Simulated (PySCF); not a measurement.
PySCF input file for C3H5ClOSi, SMILES Cl[Si@@H]1CC=CO1, PBE/def2-TZVP. The structure is a stationary point at B3LYP-D3(BJ)/def2-SVP. The structure was generated by enumeration; whether it is a known compound was not checked. The values are those of a single conformer.

```python
import numpy as np
from pyscf import gto, scf, dft, lo
from pyscf.data import radii
from pyscf.prop.polarizability import rks as pol

mol = gto.M(
    atom='''
    Cl    1.88068263   -0.03176880   -0.94027762
    Si    0.47536323   -0.07868927    0.58267394
    C    -0.88623737   -1.35380003    0.28756037
    C    -2.04289647   -0.43106054   -0.04916682
    C    -1.78887220    0.88083976    0.07835897
    O    -0.53713690    1.28225683    0.48594748
    H     1.21053363   -0.07093206    1.86456828
    H    -1.08653511   -1.96473617    1.18657623
    H    -0.64347214   -2.05398558   -0.52879062
    H    -3.01647982   -0.80319961   -0.37341316
    H    -2.48560534    1.70064303   -0.10975152
    ''',
    basis='def2-TZVP',
    charge=0,
    spin=0,
    max_memory=1600,
    verbose=4,
)
mf = dft.RKS(mol, xc='pbe').density_fit(auxbasis='def2-universal-jkfit')
mf.grids.level = 3
mf.conv_tol = 1e-10
mf.max_cycle = 100
mf.kernel()
mf.analyze()

# [left out here: the lines that compute and print the populations, bond orders and multipoles]
```

Log of the run:

```
PySCF version 2.14.0

[INPUT] verbose = 4
[INPUT] num. atoms = 11
[INPUT] num. electrons = 62
[INPUT] charge = 0
[INPUT] spin (= nelec alpha-beta = 2S) = 0
[INPUT] symmetry False subgroup None
[INPUT] Mole.unit = angstrom
[INPUT] Symbol           X                Y                Z      unit          X                Y                Z       unit  Magmom
[INPUT]  1 Cl     1.880682630000  -0.031768800000  -0.940277620000 AA    3.553975097927  -0.060034331306  -1.776867182858 Bohr   0.0
[INPUT]  2 Si     0.475363230000  -0.078689270000   0.582673940000 AA    0.898306314389  -0.148701169242   1.101094166521 Bohr   0.0
[INPUT]  3 C     -0.886237370000  -1.353800030000   0.287560370000 AA   -1.674745910655  -2.558311284128   0.543410343579 Bohr   0.0
[INPUT]  4 C     -2.042896470000  -0.431060540000  -0.049166820000 AA   -3.860514829141  -0.814586363707  -0.092911824216 Bohr   0.0
[INPUT]  5 C     -1.788872200000   0.880839760000   0.078358970000 AA   -3.380478529848   1.664545906028   0.148076992703 Bohr   0.0
[INPUT]  6 O     -0.537136900000   1.282256830000   0.485947480000 AA   -1.015041632398   2.423114230053   0.918307648123 Bohr   0.0
[INPUT]  7 H      1.210533630000  -0.070932060000   1.864568280000 AA    2.287577025276  -0.134042166851   3.523523389751 Bohr   0.0
[INPUT]  8 H     -1.086535110000  -1.964736170000   1.186576230000 AA   -2.053253782624  -3.712813268327   2.242304100619 Bohr   0.0
[INPUT]  9 H     -0.643472140000  -2.053985580000  -0.528790620000 AA   -1.215986113388  -3.881470210006  -0.999269449039 Bohr   0.0
[INPUT] 10 H     -3.016479820000  -0.803199610000  -0.373413160000 AA   -5.700320720077  -1.517827286257  -0.705648603708 Bohr   0.0
[INPUT] 11 H     -2.485605340000   1.700643030000  -0.109751520000 AA   -4.697113346356   3.213749562350  -0.207400314555 Bohr   0.0

nuclear repulsion = 354.325364602231
number of shells = 90
number of NR pGTOs = 350
number of NR cGTOs = 228
basis = def2-TZVP
ecp = {}


[settings echo left out]
init E= -942.394705322
  HOMO = -0.283537678123238  LUMO = -0.0798166144703091  gap/eV = 5.54353
cycle= 1 E= -941.711969976513  delta_E= 0.683  |g|= 0.82  |ddm|= 2.79
  HOMO = -0.0961739118776634  LUMO = -0.000847580360920364  gap/eV = 2.59396
cycle= 2 E= -941.243024128368  delta_E= 0.469  |g|= 1.71  |ddm|= 2.27
  HOMO = -0.20501762952734  LUMO = -0.021788691970847  gap/eV = 4.98591
cycle= 3 E= -941.824338325254  delta_E= -0.581  |g|= 0.313  |ddm|= 1.87
  HOMO = -0.211785670948125  LUMO = -0.0294086913681582  gap/eV = 4.96273
cycle= 4 E= -941.840214746083  delta_E= -0.0159  |g|= 0.162  |ddm|= 0.329
  HOMO = -0.207441785870571  LUMO = -0.0279930122397546  gap/eV = 4.88305
cycle= 5 E= -941.845908331367  delta_E= -0.00569  |g|= 0.0689  |ddm|= 0.153
  HOMO = -0.206184837518791  LUMO = -0.0258875499723415  gap/eV = 4.90614
cycle= 6 E= -941.847067596894  delta_E= -0.00116  |g|= 0.0162  |ddm|= 0.0586
  HOMO = -0.206679825497552  LUMO = -0.0265743708462559  gap/eV = 4.90092
cycle= 7 E= -941.847130352126  delta_E= -6.28e-05  |g|= 0.00432  |ddm|= 0.0141
  HOMO = -0.206597694021056  LUMO = -0.0264656701864377  gap/eV = 4.90164
cycle= 8 E= -941.847134443824  delta_E= -4.09e-06  |g|= 0.000792  |ddm|= 0.00367
  HOMO = -0.206654288252963  LUMO = -0.0264939817826434  gap/eV = 4.90241
cycle= 9 E= -941.847134597944  delta_E= -1.54e-07  |g|= 0.000195  |ddm|= 0.00109
  HOMO = -0.206639307394802  LUMO = -0.0264814269317334  gap/eV = 4.90235
cycle= 10 E= -941.847134607018  delta_E= -9.07e-09  |g|= 7.76e-05  |ddm|= 0.000288
  HOMO = -0.206650666207835  LUMO = -0.0264909902153886  gap/eV = 4.90239
cycle= 11 E= -941.847134608305  delta_E= -1.29e-09  |g|= 3.46e-05  |ddm|= 8.21e-05
  HOMO = -0.206647056249793  LUMO = -0.026488186875814  gap/eV = 4.90237
cycle= 12 E= -941.847134608593  delta_E= -2.88e-10  |g|= 6.39e-06  |ddm|= 3.87e-05
  HOMO = -0.206646905620133  LUMO = -0.0264881877612113  gap/eV = 4.90237
cycle= 13 E= -941.847134608596  delta_E= -2.73e-12  |g|= 5.61e-06  |ddm|= 9.33e-06
  HOMO = -0.206647009818127  LUMO = -0.0264881962746287  gap/eV = 4.90237
Extra cycle  E= -941.847134608557  delta_E= 3.87e-11  |g|= 1.3e-05  |ddm|= 1.46e-05
converged SCF energy = -941.847134608557
**** SCF Summaries ****
Total Energy =                        -941.847134608557099
Nuclear Repulsion Energy =             354.325364602231218
One-electron Energy =                -2002.581438622996984
Two-electron Energy =                  706.408939412208497
Two-electron Coulomb Energy =          781.811862944996619
DFT Exchange-Correlation Energy =      -75.402923532788151
HOMO-LUMO gap [eV] =                     4.902371020237336
**** MO energy ****
MO #1   energy= -100.655812164038  occ= 2
MO #2   energy= -65.4549889481413  occ= 2
MO #3   energy= -18.7765233809928  occ= 2
MO #4   energy= -9.94130964629151  occ= 2
MO #5   energy= -9.8967839285515   occ= 2
MO #6   energy= -9.88899553266125  occ= 2
MO #7   energy= -9.17110974455298  occ= 2
MO #8   energy= -6.9913546200707   occ= 2
[...]
pop of  1 Si 4dxy         0.00327
pop of  1 Si 4dyz         0.00095
pop of  1 Si 4dz^2        0.00201
pop of  1 Si 4dxz         0.00459
pop of  1 Si 4dx2-y2      0.00247
pop of  1 Si 4f-3         0.00064
pop of  1 Si 4f-2         0.00066
pop of  1 Si 4f-1         0.00010
pop of  1 Si 4f+0         0.00064
pop of  1 Si 4f+1         0.00169
pop of  1 Si 4f+2         0.00060
pop of  1 Si 4f+3         0.00068
pop of  2 C 1s            1.99985
pop of  2 C 2s            1.06008
pop of  2 C 3s            0.00194
pop of  2 C 4s            0.00218
pop of  2 C 5s            0.00018
pop of  2 C 2px           1.12087
pop of  2 C 2py           1.12924
pop of  2 C 2pz           1.13322
pop of  2 C 3px           0.00215
pop of  2 C 3py           0.00214
pop of  2 C 3pz           0.00200
pop of  2 C 4px           0.00070
pop of  2 C 4py           0.00050
pop of  2 C 4pz           0.00043
pop of  2 C 3dxy          0.00135
pop of  2 C 3dyz          0.00094
pop of  2 C 3dz^2         0.00137
pop of  2 C 3dxz          0.00076
pop of  2 C 3dx2-y2       0.00079
pop of  2 C 4dxy          0.00021
pop of  2 C 4dyz          0.00047
pop of  2 C 4dz^2         0.00018
pop of  2 C 4dxz          0.00028
pop of  2 C 4dx2-y2       0.00051
pop of  2 C 4f-3          0.00040
pop of  2 C 4f-2          0.00042
pop of  2 C 4f-1          0.00095
pop of  2 C 4f+0          0.00005
pop of  2 C 4f+1          0.00004
pop of  2 C 4f+2          0.00011
pop of  2 C 4f+3          0.00010
pop of  3 C 1s            1.99985
pop of  3 C 2s            0.99696
pop of  3 C 3s            0.00323
pop of  3 C 4s            0.00033
pop of  3 C 5s            0.00006
pop of  3 C 2px           1.05610
pop of  3 C 2py           1.02330
pop of  3 C 2pz           1.10021
pop of  3 C 3px           0.00321
pop of  3 C 3py           0.00465
pop of  3 C 3pz           0.00581
pop of  3 C 4px           0.00055
pop of  3 C 4py           0.00106
pop of  3 C 4pz           0.00051
pop of  3 C 3dxy          0.00089
pop of  3 C 3dyz          0.00084
pop of  3 C 3dz^2         0.00159
pop of  3 C 3dxz          0.00082
pop of  3 C 3dx2-y2       0.00124
pop of  3 C 4dxy          0.00037
pop of  3 C 4dyz          0.00012
pop of  3 C 4dz^2         0.00020
pop of  3 C 4dxz          0.00022
pop of  3 C 4dx2-y2       0.00032
pop of  3 C 4f-3          0.00067
pop of  3 C 4f-2          0.00017
pop of  3 C 4f-1          0.00035
pop of  3 C 4f+0          0.00042
pop of  3 C 4f+1          0.00036
pop of  3 C 4f+2          0.00017
pop of  3 C 4f+3          0.00017
pop of  4 C 1s            1.99986
pop of  4 C 2s            0.97467
pop of  4 C 3s            0.00449
pop of  4 C 4s            0.00073
pop of  4 C 5s            0.00013
pop of  4 C 2px           0.85491
pop of  4 C 2py           1.07332
pop of  4 C 2pz           1.00102
pop of  4 C 3px           0.00611
pop of  4 C 3py           0.00730
pop of  4 C 3pz           0.00235
pop of  4 C 4px           0.00063
pop of  4 C 4py           0.00086
pop of  4 C 4pz           0.00052
pop of  4 C 3dxy          0.00191
pop of  4 C 3dyz          0.00119
pop of  4 C 3dz^2         0.00255
pop of  4 C 3dxz          0.00295
pop of  4 C 3dx2-y2       0.00267
pop of  4 C 4dxy          0.00067
pop of  4 C 4dyz          0.00014
pop of  4 C 4dz^2         0.00019
pop of  4 C 4dxz          0.00016
pop of  4 C 4dx2-y2       0.00014
pop of  4 C 4f-3          0.00038
pop of  4 C 4f-2          0.00021
pop of  4 C 4f-1          0.00057
pop of  4 C 4f+0          0.00043
pop of  4 C 4f+1          0.00044
pop of  4 C 4f+2          0.00014
pop of  4 C 4f+3          0.00051
pop of  5 O 1s            1.99993
pop of  5 O 2s            1.63975
pop of  5 O 3s            0.00318
pop of  5 O 4s            0.00087
pop of  5 O 5s            0.00009
pop of  5 O 2px           1.37956
pop of  5 O 2py           1.74336
pop of  5 O 2pz           1.73642
pop of  5 O 3px           0.00374
pop of  5 O 3py           0.00382
pop of  5 O 3pz           0.00364
pop of  5 O 4px           0.00036
pop of  5 O 4py           0.00095
pop of  5 O 4pz           0.00036
pop of  5 O 3dxy          0.00340
pop of  5 O 3dyz          0.00261
pop of  5 O 3dz^2         0.00230
pop of  5 O 3dxz          0.00080
pop of  5 O 3dx2-y2       0.00253
pop of  5 O 4dxy          0.00041
pop of  5 O 4dyz          0.00031
pop of  5 O 4dz^2         0.00033
pop of  5 O 4dxz          0.00007
pop of  5 O 4dx2-y2       0.00021
pop of  5 O 4f-3          0.00012
pop of  5 O 4f-2          0.00006
pop of  5 O 4f-1          0.00010
pop of  5 O 4f+0          0.00015
pop of  5 O 4f+1          0.00017
pop of  5 O 4f+2          0.00007
pop of  5 O 4f+3          0.00016
pop of  6 H 1s            1.07557
pop of  6 H 2s            0.00471
pop of  6 H 3s            0.00098
pop of  6 H 2px           0.00135
pop of  6 H 2py           0.00015
pop of  6 H 2pz           0.00304
pop of  7 H 1s            0.85386
pop of  7 H 2s            0.00364
pop of  7 H 3s            0.00252
pop of  7 H 2px           0.00022
pop of  7 H 2py           0.00023
pop of  7 H 2pz           0.00037
pop of  8 H 1s            0.85063
pop of  8 H 2s            0.00394
pop of  8 H 3s            0.00261
pop of  8 H 2px           0.00019
pop of  8 H 2py           0.00025
pop of  8 H 2pz           0.00034
pop of  9 H 1s            0.86028
pop of  9 H 2s            0.00465
pop of  9 H 3s            0.00273
pop of  9 H 2px           0.00059
pop of  9 H 2py           0.00015
pop of  9 H 2pz           0.00038
pop of  10 H 1s           0.85494
pop of  10 H 2s           0.00599
pop of  10 H 3s           0.00316
pop of  10 H 2px          0.00043
pop of  10 H 2py          0.00058
pop of  10 H 2pz          0.00022
 [note: PySCF takes these on meta-Lowdin orbitals]
 ** Mulliken atomic charges  **
charge of    0Cl =     -0.28229
charge of    1Si =      0.96201
charge of    2C =     -0.46437
charge of    3C =     -0.20474
charge of    4C =      0.05787
charge of    5O =     -0.52980
charge of    6H =     -0.08580
charge of    7H =      0.13916
charge of    8H =      0.14205
charge of    9H =      0.13124
charge of   10H =      0.13467
Dipole moment(X, Y, Z, Debye): -1.19970, -1.27409,  0.66445
Mulliken charges [-0.2201  0.4797 -0.2665 -0.2114  0.035  -0.2889 -0.0148  0.1236  0.1276
  0.1161  0.1197] spin [0. 0. 0. 0. 0. 0. 0. 0. 0. 0. 0.]
lowdin charges [ 0.2295 -0.054  -0.3555 -0.2305 -0.2752  0.1376 -0.0281  0.1505  0.1502
  0.141   0.1345] spin [0. 0. 0. 0. 0. 0. 0. 0. 0. 0. 0.]
meta_lowdin charges [-0.2823  0.962  -0.4644 -0.2047  0.0579 -0.5298 -0.0858  0.1392  0.142
  0.1312  0.1347] spin [0. 0. 0. 0. 0. 0. 0. 0. 0. 0. 0.]
IAO charges [-0.304   1.0966 -0.5729 -0.2361  0.0318 -0.5637 -0.1172  0.1677  0.1714
  0.1611  0.1654] spin [0. 0. 0. 0. 0. 0. 0. 0. 0. 0. 0.]
bond order Cl1-Si2: Mayer 1.186, Wiberg (Lowdin) 1.828
bond order Si2-C3: Mayer 1.001, Wiberg (Lowdin) 1.086
bond order Si2-C4: Mayer 0.044, Wiberg (Lowdin) 0.217
bond order C3-C4: Mayer 1.008, Wiberg (Lowdin) 1.237
bond order Si2-C5: Mayer 0.044, Wiberg (Lowdin) 0.246
bond order C3-C5: Mayer -0.001, Wiberg (Lowdin) 0.248
bond order C4-C5: Mayer 1.836, Wiberg (Lowdin) 2.015
bond order Si2-O6: Mayer 1.095, Wiberg (Lowdin) 1.381
bond order C4-O6: Mayer 0.064, Wiberg (Lowdin) 0.221
bond order C5-O6: Mayer 1.085, Wiberg (Lowdin) 1.582
bond order Si2-H7: Mayer 0.924, Wiberg (Lowdin) 0.914
bond order C3-H8: Mayer 0.916, Wiberg (Lowdin) 0.839
bond order C3-H9: Mayer 0.925, Wiberg (Lowdin) 0.843
bond order C4-H10: Mayer 0.934, Wiberg (Lowdin) 0.838
bond order C5-H10: Mayer 0.014, Wiberg (Lowdin) 0.115
bond order C4-H11: Mayer -0.009, Wiberg (Lowdin) 0.104
bond order C5-H11: Mayer 0.955, Wiberg (Lowdin) 0.862
dipole / D [-1.1997 -1.2741  0.6645] traceless quadrupole (Buckingham) / D A [[ 0.738  -0.5902  2.5523]
 [-0.5902  0.6829 -1.5556]
 [ 2.5523 -1.5556 -1.421 ]]
ESP charges [-0.1234  0.2472 -0.0649 -0.1865 -0.0893 -0.1935 -0.0015  0.0766  0.0681
  0.1096  0.1576]
Isotropic polarizability 71.7800771115
Polarizability anisotropy 19.3340452765
```

The calculation finished and met its thresholds.

Cost: very roughly 2.6 core-minutes.
